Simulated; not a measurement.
The cobalt ion Co4+, 23 electrons, occupied as [Ne] 3s2 3p5.75 3d5.25 (fractional occupations, a model configuration).

Calculated with a radial shooting solver on a logarithmic mesh with Libxc functionals: scalar-relativistic Kohn-Sham, PBE, spin-unpolarised, spherical densities, finite nucleus; Fermi nuclear charge, rms radius 3.7875 fm.

Energy parts (hartree):
total: -1388.29413
kinetic: 1406.37469
electron-nucleus: -3273.94653
Hartree: 536.78202
exchange-correlation: -57.50432

Orbitals (lengths in bohr, moments of r in powers of bohr):
| orbital | occ. | eigenvalue (hartree) | <r> |
|---|---|---|---|
| 1s | 2 | -281.3830 | 0.05619 |
| 2s | 2 | -35.38149 | 0.2554 |
| 2p | 6 | -30.63953 | 0.2249 |
| 3s | 2 | -5.98500 | 0.7600 |
| 3p | 5.75 | -4.61514 | 0.7912 |
| 3d | 5.25 | -2.43044 | 0.8778 |

The highest occupied level is 3d at -66.136 eV. The density falls to 0.001 e/bohr^3 at r = 2.50 bohr. Summed over all electrons, <r^2> = 11.09 bohr^2, which gives a Langevin (diamagnetic) susceptibility term of -8.78 x 10^-6 cm^3/mol.

The calculation behind this took 0.1 s on one thread (processor not recorded).
